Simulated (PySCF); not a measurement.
Isomers of C6H11N, one GFN2-xTB conformer each. Single-point energies are computed at PBE0/pcSseg-1 (PySCF, gas phase, no added dispersion term), electronic only.

```json
{"SMILES": "C=C(/C=C\\C)CN", "GFN2-xTB relative energy (kcal/mol)": "32.7"}
{"SMILES": "CCCCC1=NC1", "GFN2-xTB relative energy (kcal/mol)": "30.5"}
{"SMILES": "C=C[C@@H]1N[C@@H]1CC", "GFN2-xTB relative energy (kcal/mol)": "23.5"}
{"SMILES": "C=NC/C=C\\CC", "GFN2-xTB relative energy (kcal/mol)": "25.8"}
{"SMILES": "C=C1CC[C@@]1(C)N", "GFN2-xTB relative energy (kcal/mol)": "16.0"}
{"SMILES": "N[C@H]1C[C@@H]2C[C@@H]2C1", "GFN2-xTB relative energy (kcal/mol)": "0.0"}
{"SMILES": "C1CC(N2CC2)C1", "GFN2-xTB relative energy (kcal/mol)": "10.1"}
{"SMILES": "C=C1CC[C@H](N)C1", "GFN2-xTB relative energy (kcal/mol)": "1.5"}
```

Conformers: `[CH2:1]=[C:2](/[CH:3]=[CH:4]\[CH3:5])[CH2:6][NH2:7]` with C1–C2–C3–C4 -161°, C1–C2–C6–N7 -20°, C2–C6–N7–H 180° and -61°; `[CH3:1][CH2:2][CH2:3][CH2:4][C:5]1=[N:6][CH2:7]1` with C1–C2–C3–C4 179°, C2–C3–C4–C5 -66°, C3–C4–C5–N6 142°; `[CH2:1]=[CH:2][C@@H:3]1[NH:4][C@@H:5]1[CH2:6][CH3:7]` with C1–C2–C3–N4 0°, N4–C5–C6–C7 -161°; `[CH2:1]=[N:2][CH2:3]/[CH:4]=[CH:5]\[CH2:6][CH3:7]` with C1–N2–C3–C4 -118°, N2–C3–C4–C5 117°, C4–C5–C6–C7 -107°; `[CH2:1]=[C:2]1[CH2:3][CH2:4][C@@:5]1([CH3:6])[NH2:7]` with C4–C5–N7–H 176° and 57°; `[NH2:1][C@H:2]1[CH2:3][C@@H:4]2[CH2:5][C@@H:6]2[CH2:7]1` with H–N1–C2–C3 -179° and 63°, N1–C2–C3–C4 144°, C2–C3–C4–C5 49°, C3–C4–C5–C6 -97°, C4–C5–C6–C7 97°; `[CH2:1]1[CH2:2][CH:3]([N:4]2[CH2:5][CH2:6]2)[CH2:7]1` with C2–C3–N4–C5 94°, C7–C1–C2–C3 -11°, C1–C2–C3–N4 127°, C3–N4–C5–C6 109°, C2–C3–C7–C1 -11°; `[CH2:1]=[C:2]1[CH2:3][CH2:4][C@H:5]([NH2:6])[CH2:7]1` with C4–C5–N6–H -60° and -179°, C1–C2–C3–C4 176°, C2–C3–C4–C5 26°, C3–C4–C5–N6 85°, C4–C5–C7–C2 33°.

Question: What does PBE0/pcSseg-1 give for the same structures?

Answer: 
| SMILES | PBE0/pcSseg-1 E (Eh) | PBE0/pcSseg-1 (kcal/mol) | GFN2-xTB (kcal/mol) | point group |
| --- | --- | --- | --- | --- |
| C=C1CC[C@H](N)C1 | -289.60197 | 0.0 | 1.5 | C1 |
| N[C@H]1C[C@@H]2C[C@@H]2C1 | -289.59762 | 2.7 | 0.0 | Cs |
| C=C1CC[C@@]1(C)N | -289.57611 | 16.2 | 16.0 | C1 |
| C=C(/C=C\C)CN | -289.57170 | 19.0 | 32.7 | C1 |
| C=NC/C=C\CC | -289.56680 | 22.1 | 25.8 | C1 |
| C=C[C@@H]1N[C@@H]1CC | -289.56133 | 25.5 | 23.5 | C1 |
| CCCCC1=NC1 | -289.55638 | 28.6 | 30.5 | C1 |
| C1CC(N2CC2)C1 | -289.55163 | 31.6 | 10.1 | Cs |

GFN2-xTB puts N[C@H]1C[C@@H]2C[C@@H]2C1 lowest instead; measured from each level's own lowest isomer, the values differ by up to 21.5 kcal/mol (C1CC(N2CC2)C1: 10.1 against 31.6). As drawn, the lowest has an N–H bond and a C=C bond outside aromatic rings, which the highest lacks; the highest has a three-membered ring and a four-membered ring, which the lowest lacks.

Question: Which frontier levels, dipoles and rotational constants go with these structures?

Answer: 
| SMILES | HOMO (eV, PBE0/pcSseg-1) | LUMO (eV) | dipole (D) | A, B, C (MHz) |
| --- | --- | --- | --- | --- |
| C=C1CC[C@H](N)C1 | -6.62 | 0.25 | 0.82 | 4439, 2231, 1862 |
| N[C@H]1C[C@@H]2C[C@@H]2C1 | -6.71 | 1.49 | 1.12 | 5531, 2247, 1878 |
| C=C1CC[C@@]1(C)N | -6.58 | 0.25 | 0.80 | 3305, 2631, 2141 |
| C=C(/C=C\C)CN | -6.38 | -0.48 | 1.72 | 4202, 1746, 1291 |
| C=NC/C=C\CC | -7.20 | -0.27 | 1.68 | 4247, 1508, 1236 |
| C=C[C@@H]1N[C@@H]1CC | -6.66 | 0.03 | 1.67 | 3648, 2110, 1656 |
| CCCCC1=NC1 | -7.39 | -0.01 | 3.04 | 5431, 1374, 1242 |
| C1CC(N2CC2)C1 | -6.63 | 1.42 | 1.10 | 6867, 1781, 1536 |

Question: As an exercise, what shares would exp(−E/RT) give at 500 K from these electronic energies alone (no entropy, no degeneracies)?

Answer: RT = 0.994 kcal/mol: C=C1CC[C@H](N)C1 94.0 %, N[C@H]1C[C@@H]2C[C@@H]2C1 6.0 %, C=C1CC[C@@]1(C)N under 0.1 %, C=C(/C=C\C)CN under 0.1 %, C=NC/C=C\CC under 0.1 %, C=C[C@@H]1N[C@@H]1CC under 0.1 %, CCCCC1=NC1 under 0.1 %, C1CC(N2CC2)C1 under 0.1 %.

Cost: 8 timed runs behind this (PBE0/pcSseg-1 NMR shielding; inputs of 18 atoms) needed 25 to 65 s of wall time each (median 36 s), on one thread of various AMD EPYC, Arm Neoverse and Intel Xeon processors (where recorded). Some hosts were shared with other jobs, which can slow a run.
